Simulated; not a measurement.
Results of a calculation; reference values are marked as such.
Species: Np8+. Configuration: [Hg] 5f1 6p4. Code: a radial shooting solver on a logarithmic mesh with Libxc functionals. Model: scalar-relativistic Kohn-Sham, PBEsol, spin-unpolarised, spherical densities, finite nucleus; Fermi nuclear charge, rms radius 5.7436 fm.

Normalised radial functions P(r) = r R(r), r in bohr:

| r | 5d | 6s | 5f |
|---|---|---|---|
| 0.001703 | 0.0001 | 0.1037 | 0.0000 |
| 0.002624 | 0.0004 | 0.1269 | 0.0000 |
| 0.004042 | 0.0011 | 0.1442 | 0.0000 |
| 0.006275 | 0.0035 | 0.1422 | 0.0000 |
| 0.009666 | 0.0107 | 0.1013 | 0.0001 |
| 0.01489 | 0.0309 | 0.0041 | 0.0006 |
| 0.02293 | 0.0829 | -0.1346 | 0.0029 |
| 0.03533 | 0.1966 | -0.2195 | 0.0119 |
| 0.05441 | 0.3790 | -0.0915 | 0.0437 |
| 0.08382 | 0.5058 | 0.2242 | 0.1345 |
| 0.1291 | 0.2552 | 0.2350 | 0.3195 |
| 0.1989 | -0.4393 | -0.2928 | 0.5168 |
| 0.3063 | -0.6546 | -0.2544 | 0.4205 |
| 0.4718 | 0.3596 | 0.5539 | -0.1819 |
| 0.7326 | 1.2665 | 0.0932 | -0.8886 |
| 1.128 | 0.8406 | -1.0062 | -0.9825 |
| 1.738 | 0.1902 | -0.7292 | -0.5217 |
| 2.677 | 0.0110 | -0.1225 | -0.1116 |
| 4.124 | 0.0001 | -0.0034 | -0.0061 |

5d: eigenvalue -211.85 eV, 2 radial nodes at r = 0.154, 0.419 bohr, <r> = 0.845 bohr, 90 % of the charge inside 1.22 bohr. 6s: eigenvalue -147.45 eV, 5 radial nodes at r = 0.0151, 0.0622, 0.160, 0.351, 0.756 bohr, <r> = 1.33 bohr, 90 % of the charge inside 1.86 bohr. 5f: eigenvalue -104.97 eV, 1 radial node at r = 0.425 bohr, <r> = 1.12 bohr, 90 % of the charge inside 1.70 bohr.

Time and hardware: the calculation behind this needed 0.23 s of wall time on one thread (processor not recorded).
